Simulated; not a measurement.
Values are calculated unless marked as measured or tabulated.
As4+, 29 electrons, occupied as [Ar] 3d9.75 4s1 4d0.25 (fractional occupations, a model configuration). Code: a radial shooting solver on a logarithmic mesh with Libxc functionals. Model: scalar-relativistic Kohn-Sham, exchange-only PBE, spin-polarised, spherical densities, finite nucleus; open shells are filled with parallel spins first; Fermi nuclear charge, rms radius 4.0968 fm.

Normalised radial functions P(r) = r R(r), r in bohr:

r,4s up,4s down
0.005179,0.0780,0.0787
0.006853,0.0964,0.0973
0.008995,0.1162,0.1172
0.01181,0.1362,0.1374
0.0155,0.1537,0.1550
0.02034,0.1639,0.1653
0.0267,0.1601,0.1615
0.03505,0.1339,0.1350
0.046,0.0773,0.0780
0.06038,-0.0123,-0.0125
0.07925,-0.1254,-0.1265
0.104,-0.2318,-0.2339
0.1376,-0.2804,-0.2828
0.1807,-0.2119,-0.2136
0.2371,-0.0112,-0.0109
0.3113,0.2561,0.2587
0.4086,0.4394,0.4431
0.5363,0.3823,0.3844
0.7039,0.0490,0.0465
0.9239,-0.4231,-0.4301
1.213,-0.7979,-0.8037
1.592,-0.8833,-0.8838
2.106,-0.6577,-0.6541
2.765,-0.3302,-0.3251
3.629,-0.1038,-0.1014
4.763,-0.0180,-0.0178
6.252,-0.0014,-0.0015
8.206,0.0000,0.0000

4s up: eigenvalue -58.812 eV, 3 radial nodes at r = 0.0584, 0.240, 0.725 bohr, <r> = 1.66 bohr, 90 % of the charge inside 2.42 bohr. 4s down (empty): eigenvalue -56.484 eV, 3 radial nodes at r = 0.0584, 0.240, 0.724 bohr, <r> = 1.66 bohr, 90 % of the charge inside 2.40 bohr.

Cost: the calculation behind this took 0.17 s (wall time) on one thread (processor not recorded).
